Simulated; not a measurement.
Species: the vanadium ion V4+. Configuration: [Ar] 4d1 (not the ground configuration).

All-electron calculation, non-relativistic Kohn-Sham, SCAN, spin-unpolarised, spherical densities, point nucleus; meta-GGA in the generalised Kohn-Sham scheme. Program: a radial shooting solver on a logarithmic mesh with Libxc functionals.

Energy parts (hartree):
total: -939.00099
kinetic: 938.30761
electron-nucleus: -2179.29462
Hartree: 345.09796
exchange-correlation: -43.11194

Orbitals (lengths in bohr, moments of r in powers of bohr; <r^-3> diverges for s and p1/2; r(max) is where P^2 peaks; r(90%) holds 90 % of the orbital's charge):
[
 {"orbital": "1s", "occ.": "2", "eigenvalue (hartree)": "-199.0321", "<r^-3>": "-", "r(90%)": "0.120", "r(max)": "0.04412", "<r^4>": "0.00009346"},
 {"orbital": "2s", "occ.": "2", "eigenvalue (hartree)": "-24.78955", "<r^-3>": "-", "r(90%)": "0.480", "r(max)": "0.2577", "<r^4>": "0.02257"},
 {"orbital": "2p", "occ.": "6", "eigenvalue (hartree)": "-21.26989", "<r^-3>": "302.5", "r(90%)": "0.450", "r(max)": "0.2093", "<r^4>": "0.01764"},
 {"orbital": "3s", "occ.": "2", "eigenvalue (hartree)": "-4.98133", "<r^-3>": "-", "r(90%)": "1.35", "r(max)": "0.8093", "<r^4>": "1.412"},
 {"orbital": "3p", "occ.": "6", "eigenvalue (hartree)": "-3.97280", "<r^-3>": "40.55", "r(90%)": "1.43", "r(max)": "0.8223", "<r^4>": "1.775"},
 {"orbital": "4d", "occ.": "1", "eigenvalue (hartree)": "-0.93281", "<r^-3>": "0.6625", "r(90%)": "4.36", "r(max)": "2.800", "<r^4>": "153.2"}
]

The highest occupied level is 4d at -25.383 eV. The density falls to 0.001 e/bohr^3 at r = 4.04 bohr. Virial ratio -V/T = 2.00074. Summed over all electrons, <r^2> = 19.23 bohr^2, which gives a Langevin (diamagnetic) susceptibility term of -15.2 x 10^-6 cm^3/mol.

Empty levels of this run are not shown, since the potential may be unsettled where no density lies.

Timing: the calculation behind this took 0.08 s on one thread of Arm Neoverse V2. The host was shared, so the time is rough.
